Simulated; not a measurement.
One start relaxed at several levels (unnamed code in def2-TZVP; the program runs unrestricted): CrO, multiplicity 3.

```xyz
2

Cr     0.0388    -0.0153    -0.8298
O     -0.0388     0.0153     0.8298
```
Charge 0, spin multiplicity 3.

Bonds are judged by distance (1.2 times the sum of covalent radii, 1.32 for bridging hydrogen, 1.5 where pieces are held stiffly; atoms across a flat four-ring of two O, N, S or halogen bridges, and doubly bridged s-block atoms, are not joined).

The multiplicity alone is fixed; the levels may sit in different spatial states. CCSD(T) was run as well and is left out as doubtful (T1 = 0.098).

```
level         first stationary point  lowering from it (kcal/mol)  final structure  point group  Cr–O bonds (Å)  lowest mode (cm⁻¹)  rough cost (core-s, shared machine)
------------  ----------------------  ---------------------------  ---------------  -----------  --------------  ------------------  -----------------------------------
PBE                          minimum                          0.0       same bonds          C∞v           1.572                1000                                   40
r2SCAN                       minimum                          0.0       same bonds          C∞v           1.572                 998                                   90
B3LYP (VWN5)                 minimum                          0.0       same bonds          C∞v           1.577                 978                                   50
PBE0                         minimum                          0.0       same bonds          C∞v             [?]                 [?]                                   50
```

Problem. Estimate the withheld PBE0 entries.

Solution. 
- PBE0, Cr–O bonds (Å): 1.568
- PBE0, lowest mode (cm⁻¹): 983

PBE: At this level the state lies 18.0 kcal/mol above the end found at multiplicity 5.
PBE: <S²> is 2.64 against 2.00 for a pure state, so the energy is that of a mixture of spin states.
r2SCAN: At this level the state lies 25.3 kcal/mol above the end found at multiplicity 5, a state with doubts of its own.
r2SCAN: <S²> is 2.87 against 2.00 for a pure state, so the energy is that of a mixture of spin states.
B3LYP (VWN5): At this level the state lies 18.2 kcal/mol above the end found at multiplicity 5, a state with doubts of its own.
B3LYP (VWN5): <S²> is 2.82 against 2.00 for a pure state, so the energy is that of a mixture of spin states.
PBE0: At this level the state lies 24.1 kcal/mol above the end found at multiplicity 5, a state with doubts of its own.
PBE0: <S²> is 2.93 against 2.00 for a pure state, so the energy is that of a mixture of spin states.
